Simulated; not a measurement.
The numbers below are computed, except where a source is named.
Species: Ce XLII. Configuration: [He] 2s2 2p5 3s2 3p5 3d1 (not the ground configuration).

Code: a radial shooting solver on a logarithmic mesh with Libxc functionals. Model: scalar-relativistic Kohn-Sham, LDA (Slater exchange, Perdew-Wang correlation), spin-polarised, spherical densities, finite nucleus; open shells are filled with parallel spins first (spin-orbit coupling, left out, can overturn this in heavy ions); Fermi nuclear charge, rms radius 4.8771 fm.

Energy parts (hartree):
| part | energy |
|---|---|
| total | -7207.8447 |
| kinetic | 7717.6301 |
| electron-nucleus | -15781.9416 |
| Hartree | 971.8771 |
| exchange-correlation | -115.4103 |

Orbitals (lengths in bohr, moments of r in powers of bohr; <r^-3> diverges for s and p1/2; r(max) is where P^2 peaks):
orbital	occ.	eigenvalue (hartree)	r(max)	<r^-3>
1s up	1	-1575.839	0.01575	-
1s down	1	-1575.288	0.01575	-
2s up	1	-327.8388	0.08839	-
2s down	1	-326.9850	0.08841	-
2p up	3	-304.6117	0.07090	8246
2p down	2	-303.6657	0.07093	8239
3s up	1	-125.0500	0.2393	-
3s down	1	-124.5328	0.2396	-
3p up	3	-117.7707	0.2306	2085
3p down	2	-117.2244	0.2310	2075
3d up	1	-109.4494	0.1827	306.7
3d down	0	-108.8395	0.1831	304.9
4s up	0	-64.74962	0.4817	-
4s down	0	-64.56856	0.4828	-
4p up	0	-61.77841	0.4818	790.2
4p down	0	-61.58977	0.4831	786.1
4d up	0	-58.39827	0.4561	116.9
4d down	0	-58.19356	0.4577	116.0
4f up	0	-55.69219	0.3590	33.95
4f down	0	-55.44837	0.3608	33.48

The highest occupied level is 3d up at -2978.3 eV. Spin moment in Bohr magnetons: 3. The spin density at the nucleus is -25.61 e/bohr^3 (1s -76.83, 2s 23.22, 3s 28.00). The electron density at the nucleus is 3.976e+05 e/bohr^3 (large components only). Summed over all electrons, <r^2> = 0.6284 bohr^2, which gives a Langevin (diamagnetic) susceptibility term of -0.498 x 10^-6 cm^3/mol.

Time and hardware: the run behind this took 0.18 s of wall time on one thread (processor not recorded).
